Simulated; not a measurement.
All-electron atom: At30+ in [Kr] 4d10 4f9. Calculated with a radial shooting solver on a logarithmic mesh with Libxc functionals: Dirac Kohn-Sham, LB94 model potential, spin-unpolarised, spherical densities, finite nucleus; open shells fill j = l - 1/2 first; Fermi nuclear charge, rms radius 5.5391 fm.

Radial electron density D(r) = 4 pi r^2 rho(r):

| r (bohr) | D(r) (e/bohr) |
|---|---|
| 0.0009653 | 14.47 |
| 0.001088 | 17.12 |
| 0.001227 | 20.20 |
| 0.001384 | 23.76 |
| 0.001572 | 28.14 |
| 0.001773 | 32.84 |
| 0.001999 | 38.16 |
| 0.002254 | 44.12 |
| 0.002541 | 50.73 |
| 0.002888 | 58.46 |
| 0.003256 | 66.29 |
| 0.003672 | 74.58 |
| 0.00414 | 83.16 |
| 0.004705 | 92.39 |
| 0.005305 | 100.8 |
| 0.005981 | 108.6 |
| 0.006744 | 115.5 |
| 0.007604 | 121.1 |
| 0.008642 | 125.1 |
| 0.009744 | 126.8 |
| 0.01099 | 126.5 |
| 0.01239 | 124.3 |
| 0.01397 | 120.8 |
| 0.01587 | 116.6 |
| 0.0179 | 113.2 |
| 0.02018 | 111.8 |
| 0.02275 | 113.4 |
| 0.02565 | 118.5 |
| 0.02916 | 127.8 |
| 0.03287 | 138.7 |
| 0.03706 | 149.6 |
| 0.04179 | 157.9 |
| 0.04712 | 161.0 |
| 0.05355 | 157.6 |
| 0.06038 | 149.0 |
| 0.06808 | 138.4 |
| 0.07676 | 130.3 |
| 0.08654 | 128.5 |
| 0.09836 | 134.3 |
| 0.1109 | 143.9 |
| 0.125 | 150.9 |
| 0.141 | 149.2 |
| 0.159 | 136.2 |
| 0.1807 | 114.2 |
| 0.2037 | 94.31 |
| 0.2297 | 83.09 |
| 0.259 | 82.77 |
| 0.2943 | 89.19 |
| 0.3318 | 92.83 |
| 0.3741 | 87.71 |
| 0.4218 | 73.01 |
| 0.4756 | 52.84 |
| 0.5406 | 31.79 |
| 0.6095 | 16.78 |
| 0.6872 | 7.490 |
| 0.7748 | 2.788 |
| 0.8736 | 0.8524 |
| 0.9929 | 0.1897 |
| 1.119 | 0.03618 |
| 1.262 | 0.005274 |

D(r) has 4 maxima, at r = 0.0101, 0.0471, 0.130, 0.332 bohr, and minima at 0.0202, 0.0838, 0.245 bohr, inside which lie 2.04, 11.03, 30.38 electrons.

Run time: the calculation behind this took 0.21 s (wall time) on one thread (processor not recorded).
